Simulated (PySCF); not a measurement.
C₄H₁₃AsBF.
Z-matrix (Å and degrees, PBE0-D3(BJ)/def2-SVP geometry), rows numbered from 1:
```
B 
As  1  2.0361
C   2  1.9794  1  115.72
C   3  1.5264  2  107.72  1    64.57
C   3  1.5237  2  110.46  1  -172.92
C   3  1.5211  2  106.56  1   -52.58
F   6  1.3745  3  110.21  2   -59.56
H   1  1.2219  2  102.97  3    61.56
H   1  1.2227  2  103.08  3   -57.87
H   1  1.2194  2  104.90  3  -178.22
H   2  1.5122  1  117.58  3   118.07
H   2  1.5086  1  118.58  3  -122.78
H   4  1.1005  3  112.00  2   -54.99
H   4  1.1005  3  111.17  2    66.03
H   4  1.1028  3  109.95  2  -175.29
H   5  1.1006  3  111.70  2   -57.60
H   5  1.0993  3  111.18  2    63.88
H   5  1.1035  3  109.81  2  -176.89
H   6  1.1054  3  109.54  2  -178.85
H   6  1.1025  3  111.16  2    60.68
```

The calculation used TDDFT PBE0/def2-SVPD, vertical, gas phase, core orbitals frozen in the response in PySCF. The PBE0/def2-SVPD calculation is non-relativistic and has no spin–orbit coupling, an omission that weighs most on arsenic.

Q: What does the calculation give for the low-lying excited states?

A: 

| state | E (eV) | E (kJ/mol) | λ (nm) | f | \|μ\| (D) | main configurations (H = HOMO, L = LUMO) |
| --- | --- | --- | --- | --- | --- | --- |
| S1 | 7.07 | 682 | 175.4 | 0.0049 | 0.43 | H→L (94%) |
| S2 | 7.32 | 707 | 169.3 | 0.0075 | 0.52 | H-2→L (79%), H-2→L+1 (9%) |
| S3 | 7.34 | 708 | 169.0 | 0.017 | 0.78 | H-1→L (80%) |
| S4 | 7.50 | 724 | 165.3 | 0.0034 | 0.35 | H→L+2 (91%) |
| S5 | 7.61 | 734 | 163.0 | 0.089 | 1.76 | H→L+1 (44%), H-1→L+1 (17%), H-2→L+1 (12%) |
| S6 | 7.67 | 740 | 161.7 | 0.033 | 1.06 | H-1→L+1 (40%), H→L+1 (33%), H-2→L+1 (13%) |

The lowest singlet lies at 7.07 eV (175 nm, vacuum ultraviolet) and is very weak; its leading configuration is HOMO→LUMO (94%). The strongest level in the table is S5 at 7.61 eV (163 nm, f = 0.089). Löwdin shares by element: HOMO boron 28%, arsenic 20%, hydrogen 20% or more, carbon 12% or more (atoms not listed hold the other 19%); LUMO hydrogen 27% or more, arsenic 21%, carbon 9% or more (atoms not listed hold the other 43%). The oscillator strengths of these states sum to 0.155; summed over the whole spectrum of an exact calculation they would give the number of electrons, 84 (Thomas–Reiche–Kuhn). Of the 6 states listed, 3 reach f = 0.01 and none stays under 0.0005. Weighted by f, the mean energy of these states is 7.56 eV. Only the lowest 6 singlets were computed, as vertical energies without vibronic structure.

One conformer stands for the species.

Without π bonds the low states may be Rydberg-like; a valence basis with one diffuse set may place them up to an eV too high.

Run time: the TDDFT PBE0/def2-SVPD run behind this (20 atoms in its input) took 50 s on one thread (processor not recorded).
